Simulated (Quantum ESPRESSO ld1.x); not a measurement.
Results of a calculation; reference values are marked as such.
Md74+, 27 electrons, occupied as [Ar] 3d9. Code: ld1.x of Quantum ESPRESSO 7.5. Model: Dirac Kohn-Sham, relativistic LDA (MacDonald-Vosko exchange, VWN5 correlation), spin-unpolarised, spherical densities, point nucleus; open shells fill j = l - 1/2 first.

Normalised radial functions P(r) = r R(r) (large component), r in bohr:

r           2p1/2   3d3/2   3d5/2
0.0004969  0.1917  0.0001  0.0000
0.0005514  0.2074  0.0002  0.0000
0.0006167  0.2259  0.0002  0.0000
0.0006843  0.2447  0.0002  0.0000
0.0007654  0.2670  0.0003  0.0000
0.0008493  0.2898  0.0004  0.0001
0.0009499  0.3169  0.0005  0.0001
0.001054   0.3447  0.0006  0.0001
0.001179   0.3778  0.0007  0.0001
0.001308   0.4119  0.0009  0.0002
0.001463   0.4526  0.0011  0.0003
0.001624   0.4947  0.0014  0.0004
0.001816   0.5451  0.0018  0.0005
0.002015   0.5972  0.0022  0.0007
0.002254   0.6597  0.0029  0.0009
0.002501   0.7245  0.0036  0.0013
0.002797   0.8025  0.0046  0.0017
0.003104   0.8832  0.0058  0.0023
0.003472   0.9801  0.0074  0.0031
0.003852   1.0805  0.0094  0.0042
0.004309   1.2007  0.0121  0.0057
0.004781   1.3246  0.0153  0.0077
0.005348   1.4724  0.0198  0.0104
0.005934   1.6238  0.0252  0.0138
0.006637   1.8028  0.0326  0.0187
0.007364   1.9842  0.0414  0.0247
0.008237   2.1959  0.0536  0.0333
0.00914    2.4072  0.0680  0.0438
0.01022    2.6492  0.0879  0.0586
0.01134    2.8851  0.1113  0.0765
0.01269    3.1476  0.1432  0.1015
0.01408    3.3948  0.1805  0.1314
0.01575    3.6580  0.2309  0.1726
0.01747    3.8923  0.2891  0.2211
0.01954    4.1238  0.3664  0.2869
0.02169    4.3092  0.4541  0.3630
0.02426    4.4648  0.5685  0.4640
0.02691    4.5568  0.6955  0.5779
0.0301     4.5873  0.8567  0.7251
0.0334     4.5426  1.0303  0.8863
0.03736    4.4086  1.2430  1.0871
0.04146    4.2021  1.4628  1.2982
0.04637    3.8944  1.7192  1.5489
0.05145    3.5383  1.9689  1.7980
0.05755    3.0955  2.2397  2.0743
0.06386    2.6493  2.4798  2.3261
0.07142    2.1573  2.7090  2.5755
0.07925    1.7144  2.8771  2.7692
0.08864    1.2772  2.9907  2.9166
0.09836    0.9259  3.0182  2.9797
0.11       0.6180  2.9521  2.9534
0.1221     0.4000  2.7986  2.8351
0.1365     0.2331  2.5407  2.6094
0.1515     0.1311  2.2306  2.3213
0.1695     0.0646  1.8473  1.9507
0.188      0.0306  1.4749  1.5796
0.2103     0.0122  1.0898  1.1860
0.2334     0.0047  0.7731  0.8546
0.261      0.0014  0.4956  0.5577
0.2896     0.0004  0.3035  0.3475
0.324      0.0001  0.1630  0.1904
0.3595     0.0000  0.0831  0.0991
0.4021     0.0000  0.0358  0.0437
0.4461     0.0000  0.0145  0.0182

2p1/2: eigenvalue -32522 eV, 0 radial nodes, <r> = 0.0389 bohr, 90 % of the charge inside 0.0666 bohr. 3d3/2: eigenvalue -9822.7 eV, 0 radial nodes, <r> = 0.115 bohr, 90 % of the charge inside 0.178 bohr. 3d5/2: eigenvalue -9521.5 eV, 0 radial nodes, <r> = 0.120 bohr, 90 % of the charge inside 0.184 bohr.

Time and hardware: the run behind this took 0.63 s (wall time) on one thread of Intel Xeon at 2.6 GHz. The host was shared with other jobs.
